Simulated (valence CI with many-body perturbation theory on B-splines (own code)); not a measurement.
**Pa LXXXVII: electric-dipole lines**

Method: relativistic CI+MBPT: three valence electrons over a frozen Dirac-Fock core [He], radial functions for each j: 11 s, 11 p, 10 d, 8 f, 5 g, 2 h, with the one-electron correlation potential Σ1 (screened to all orders), the two-electron term Σ2, the three-electron term Σ3, Breit, model QED; selected single and double excitations, second order for the rest, scaled by the run's own slope (own B-spline code, finite nucleus).

The last digits are not significant, and no measured levels were compared; by estimate large intervals hold to a few tenths of a per cent, small ones and those within an open d or f shell to about a per cent.

Lines 201 to 250 of 554 in falling wavelength, among levels below 27334 eV, chosen from the strongest by gf and those to the six lowest levels. Wavelengths and rates use the calculated energies. Electric multipoles are in the length gauge with retardation, E1 and E2 with the static RPA response of the core. Weak lines are less certain than strong ones. Lines between different terms over intervals too small for the method are left out, as are lines whose strength nearly cancels. The highest levels of a list are the least certain.

Levels are named by their leading jj configuration (3d3/2^4 stands for four electrons in 3d with j = 3/2), which in mixed levels can hold well under half, so a name can repeat and another be missing. Letters in brackets count levels of one name in rising energy.

```tsv
λ vac (nm)	Upper	Lower	A (s⁻¹)	log gf	Branch %
0.4571	(2s 2p1/2 5p1/2) J=1/2 [a]	(2s 2p1/2 4s) J=1/2 [a]	5.15e+13	-0.49	13.0
0.4569	(2s 2p1/2 5p1/2) J=3/2	(2s 2p1/2 4s) J=3/2	2.92e+13	-0.44	6.9
0.4564	(2s^2 5p1/2) J=1/2	(2s^2 4s) J=1/2	5.29e+13	-0.48	22.2
0.4557	(2s 2p1/2 5p1/2) J=1/2 [b]	(2s 2p1/2 4s) J=3/2	4.57e+13	-0.55	14.4
0.4262	(2s 2p1/2 5d3/2) J=3/2 [b]	(2s 2p1/2 4p1/2) J=1/2 [b]	2.82e+13	-0.51	2.9
0.4260	(2s 2p1/2 5d3/2) J=1/2	(2s 2p1/2 4p1/2) J=1/2 [b]	4.34e+13	-0.63	3.4
0.4245	(2p1/2^2 5d3/2) J=3/2	(2p1/2^2 4p1/2) J=1/2	4.98e+13	-0.27	13.4
0.4245	(2s^2 5d3/2) J=3/2	(2s^2 4p1/2) J=1/2	5.04e+13	-0.26	4.7
0.4243	(2s 2p1/2 5d3/2) J=3/2 [a]	(2s 2p1/2 4p1/2) J=1/2 [a]	4.96e+13	-0.27	8.0
0.4240	(2s 2p1/2 5d3/2) J=5/2	(2s 2p1/2 4p1/2) J=3/2	5.04e+13	-0.09	13.7
0.4236	(2s 2p1/2 5d3/2) J=3/2 [b]	(2s 2p1/2 4p1/2) J=3/2	2.21e+13	-0.62	2.3
0.4200	(2p1/2^2 5p3/2) J=3/2	(2p1/2^2 4s) J=1/2	2.02e+13	-0.67	5.5
0.4197	(2s 2p1/2 5p3/2) J=3/2 [a]	(2s 2p1/2 4s) J=1/2 [a]	2.03e+13	-0.67	8.4
0.4195	(2s^2 5p3/2) J=3/2	(2s^2 4s) J=1/2	2.06e+13	-0.66	16.3
0.4193	(2s 2p1/2 5p3/2) J=5/2	(2s 2p1/2 4s) J=3/2	2.07e+13	-0.48	17.2
0.2981	(2p3/2^2 3p3/2) J=5/2	(2s 2p3/2 3p3/2) J=3/2 [b]	4.24e+13	-0.47	3.7
0.2970	(2s 2p3/2^2) J=5/2	(2s^2 2p3/2) J=3/2	2.43e+13	-0.71	97.4
0.2963	(2p3/2^2 3p3/2) J=7/2	(2s 2p3/2 3p3/2) J=5/2 [b]	7.64e+13	-0.09	6.9
0.2960	(2p3/2^2 3s) J=5/2	(2s 2p3/2 3s) J=3/2 [b]	6.38e+13	-0.30	13.9
0.2955	(2p3/2^2 3p1/2) J=5/2	(2s 2p3/2 3p1/2) J=3/2 [b]	7.28e+13	-0.24	3.6
0.2955	(2p3/2^2 3p1/2) J=3/2	(2s 2p3/2 3p1/2) J=1/2	6.15e+13	-0.49	3.0
0.2945	(2p1/2 2p3/2^2) J=3/2	(2s 2p1/2 2p3/2) J=1/2	6.24e+13	-0.49	39.5
0.2945	(2p1/2 2p3/2^2) J=3/2	(2s 2p1/2 2p3/2) J=3/2 [b]	7.51e+12	-1.41	4.8
0.2941	(2p3/2^2 3s) J=3/2	(2s 2p3/2 3s) J=1/2	6.07e+13	-0.50	5.7
0.2930	(2p1/2 2p3/2^2) J=5/2	(2s 2p1/2 2p3/2) J=3/2 [b]	7.69e+13	-0.23	50.2
0.2919	(2p1/2 2p3/2 3d5/2) J=3/2 [a]	(2s 2p1/2 3d5/2) J=3/2	3.91e+13	-0.70	1.4
0.2919	(2p1/2 2p3/2 3d5/2) J=5/2 [a]	(2s 2p1/2 3d5/2) J=5/2 [b]	3.29e+13	-0.60	1.0
0.2917	(2p3/2^3) J=3/2	(2s 2p3/2^2) J=3/2	1.56e+14	-0.10	65.8
0.2917	(2p1/2 2p3/2 3s) J=3/2 [b]	(2s 2p1/2 3s) J=1/2 [b]	5.83e+13	-0.53	6.0
0.2917	(2p3/2^3) J=3/2	(2s 2p3/2^2) J=1/2	3.73e+13	-0.72	15.8
0.2915	(2p1/2 2p3/2 3d3/2) J=5/2 [a]	(2s 2p1/2 3d3/2) J=5/2	4.05e+13	-0.51	7.0
0.2915	(2p1/2 2p3/2 3d5/2) J=9/2	(2s 2p1/2 3d5/2) J=7/2	6.46e+13	-0.08	57.7
0.2914	(2p1/2 2p3/2 3p3/2) J=7/2	(2s 2p1/2 3p3/2) J=5/2	6.63e+13	-0.17	3.9
0.2905	(2p1/2 2p3/2 3d5/2) J=5/2 [b]	(2s 2p1/2 3d5/2) J=3/2	2.81e+13	-0.67	0.5
0.2905	(2s 2p3/2 3d5/2) J=7/2 [b]	(2s^2 3d5/2) J=5/2	8.74e+13	-0.05	7.7
0.2905	(2p1/2 2p3/2 3d3/2) J=5/2 [b]	(2s 2p1/2 3d3/2) J=3/2 [b]	6.37e+13	-0.32	1.2
0.2904	(2p1/2 2p3/2 3d3/2) J=7/2	(2s 2p1/2 3d3/2) J=5/2	6.57e+13	-0.18	24.9
0.2904	(2s 2p3/2 3p3/2) J=5/2 [b]	(2s^2 3p3/2) J=3/2	1.00e+14	-0.12	14.3
0.2904	(2p1/2 2p3/2 3p1/2) J=5/2	(2s 2p1/2 3p1/2) J=3/2	7.58e+13	-0.24	3.7
0.2903	(2p3/2^2 3p3/2) J=1/2	(2s 2p3/2 3p3/2) J=1/2 [a]	7.18e+13	-0.74	6.1
0.2903	(2p1/2 2p3/2 3d5/2) J=7/2 [a]	(2s 2p1/2 3d5/2) J=5/2 [a]	5.36e+13	-0.27	29.1
0.2902	(2p1/2 2p3/2 3p1/2) J=3/2 [b]	(2s 2p1/2 3p1/2) J=1/2 [b]	7.56e+13	-0.42	3.8
0.2901	(2p1/2 2p3/2 3d5/2) J=7/2 [b]	(2s 2p1/2 3d5/2) J=5/2 [b]	3.30e+13	-0.48	0.5
0.2901	(2p1/2 2p3/2 3p3/2) J=5/2 [a]	(2s 2p1/2 3p3/2) J=3/2 [a]	5.01e+13	-0.42	4.5
0.2900	(2p1/2 2p3/2 3d3/2) J=3/2 [b]	(2s 2p1/2 3d3/2) J=3/2 [b]	3.86e+13	-0.71	0.7
0.2900	(2p3/2^2 3p3/2) J=5/2	(2s 2p3/2 3p3/2) J=5/2 [a]	5.31e+13	-0.40	4.6
0.2897	(2s 2p3/2 3d3/2) J=3/2 [b]	(2s^2 3d3/2) J=3/2	1.03e+14	-0.29	2.3
0.2895	(2s 2p3/2 3d3/2) J=5/2 [b]	(2s^2 3d3/2) J=3/2	8.97e+13	-0.17	2.2
0.2894	(2p1/2 2p3/2 3p3/2) J=5/2 [b]	(2s 2p1/2 3p3/2) J=3/2 [b]	3.80e+13	-0.54	3.5
0.2894	(2s 2p3/2 3p1/2) J=1/2	(2s^2 3p1/2) J=1/2	1.05e+14	-0.58	7.8
```

How does gf follow from A for the line at 0.2930 nm?

gf = 1.4992 × (2J+1)_upper × A / σ², with σ = 34127798 cm⁻¹ and 2J+1 = 6: gf = 0.594.

Run time: the run behind this needed 60 s of wall time on one thread of AMD EPYC 7R43 (Zen 3). The host was shared with other jobs.
